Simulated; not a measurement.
Te2Se3. Charge 0, multiplicity 1. Geometry PBE-D4/def2-SVP, basis def2-TZVP.

Cartesian coordinates in Å:
```
Se -1.5010 -3.0747 0.7255
Se 0.8915 2.2023 -0.9231
Se 1.4838 1.6325 1.1818
Te -0.2506 -0.9956 0.7550
Te -0.6237 0.2355 -1.7391
```

| run | HOMO (eV) | LUMO (eV) |
| --- | --- | --- |
| A | -7.88 | -3.48 |
| B | -5.36 | -4.65 |
| C | -5.58 | -4.83 |
| D | -7.57 | -3.29 |
| E | -6.10 | -4.48 |

In the def2 sets Te takes a core potential; there is no spin–orbit coupling. LC-ωPBE has ω = 0.4 bohr⁻¹. Another isomer (singlet) lies 1.27 eV lower at PBE0-D4/def2-TZVP; other spin states weren't run for this one.

Q: The runs used LC-ωPBE, PBE, PBE0, r2SCAN, ωB97M-V. Estimate which is which.

A: A LC-ωPBE (range-separated); B PBE (0 % exact exchange); C r2SCAN (0 % exact exchange); D ωB97M-V (range-separated); E PBE0 (25 % exact exchange). Exact exchange lowers occupied and raises empty levels; among semilocal functionals meta-GGAs tend to open the gap a little, and such runs are hard to tell apart. The gap grows from 0.71 eV (PBE) to 4.40 eV (LC-ωPBE). The restricted singlet is unstable towards broken spin symmetry in Hartree–Fock (as tested in another run); at LC-ωPBE/def2-TZVP, PBE-D4/def2-TZVP, r2SCAN-D4/def2-TZVP, ωB97M-V/def2-TZVP and others this wasn't settled.

Wall-clock times with 5 atoms in the input: PBE-D4/def2-TZVP single point, 8.5 s; r2SCAN-D4/def2-TZVP single point, 14 s; LC-wPBE/def2-TZVP single point, 17 s; PBE0-D4/def2-TZVP single point, 19 s; wB97M-V/def2-TZVP single point, 47 s. They ran on 4 threads of Intel Xeon at 2.5 GHz. The times give a sense of scale, and aren't a controlled comparison. The hosts were shared, and the program was a development build.
